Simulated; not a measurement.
`OB[SiH2][ZnH]` + CH₃NH₂ → `C[NH][ZnH]` + `OB[SiH3]` at 700 K and 1 bar (cleavage of the Zn–Si bond).

Gas-phase electronic energies from the program, PBE0-D4/def2-TZVP geometries. CCSD(T)/CBS adds triple-zeta CCSD(T) − MP2 to the extrapolated MP2 energy (def2 sets, frozen cores). Scalar relativity is left out up to krypton. One conformer a species, not always the lowest.

```json
{"species": "`OB[SiH2][ZnH]`", "CCSD(T)/CBS energy (Eh)": "-2170.45106", "H − E (kJ/mol)": "208.4", "S (J/(mol·K))": "465.5"}
{"species": "CH₃NH₂", "CCSD(T)/CBS energy (Eh)": "-95.75281", "H − E (kJ/mol)": "207.6", "S (J/(mol·K))": "296.6"}
{"species": "`C[NH][ZnH]`", "CCSD(T)/CBS energy (Eh)": "-1874.12279", "H − E (kJ/mol)": "211.9", "S (J/(mol·K))": "386.4"}
{"species": "`OB[SiH3]`", "CCSD(T)/CBS energy (Eh)": "-392.07510", "H − E (kJ/mol)": "194.9", "S (J/(mol·K))": "384.0"}
```

H − E and S are ideal-gas, rigid-rotor, harmonic terms from PBE0-D4/def2-TZVP, for one conformer and one mirror image of each species. 1 Eh = 2625.50 kJ/mol, R = 8.31446 J/(mol·K).

Question: By hand: ΔE, ΔH, ΔS and ΔG.

Answer: ΔE = (-1874.12279) + (-392.07510) − (-2170.45106) − (-95.75281) = 0.00598 Eh = 15.7 kJ/mol. Δ(H − E) = 211.9 + 194.9 − 208.4 − 207.6 = -9.2, so ΔH = 6.5 kJ/mol. ΔS = 386.4 + 384.0 − 465.5 − 296.6 = 8.3 J/(mol·K). ΔG = 6.5 − 700 × (8.3)/1000 = 0.7 kJ/mol.

Question: By hand: the equilibrium constant, and the temperature at which ΔG would vanish if ΔH and ΔS stayed fixed.

Answer: log₁₀ K = −ΔG/(RT ln 10) = -0.1. ΔG = 0 at ΔH/ΔS = 783 K, though so small a ΔH makes that figure unsure.

TΔS isn't small against ΔH here. The sign of ΔG lies within the doubt. A doubt of 5 kJ/mol in ΔE shifts log₁₀ K by 0.4 here. Other conformers and mirror images would add mixing entropy, several J/(mol·K) or more a flexible species. Modes under 60 cm⁻¹, often nearly free rotors, make the harmonic entropy too high. These are equilibria of isolated gas molecules and say nothing of rates. Largest T1 diagnostic: 0.016 (customary marks: 0.02 for closed shells, 0.045 for open ones).

Wall-clock times of runs on species here (7 to 9 atoms): PBE0-D4/def2-TZVP relaxation (4 runs), 4.4 to 25 s each; PBE0-D4/def2-TZVP vibrational analysis (4 runs), 25 s to 1.8 min each. They ran on 2 to 4 threads of Arm Neoverse V1 or Intel Xeon Platinum 8581C (where recorded). Some hosts were shared with other jobs. The program was a development build.
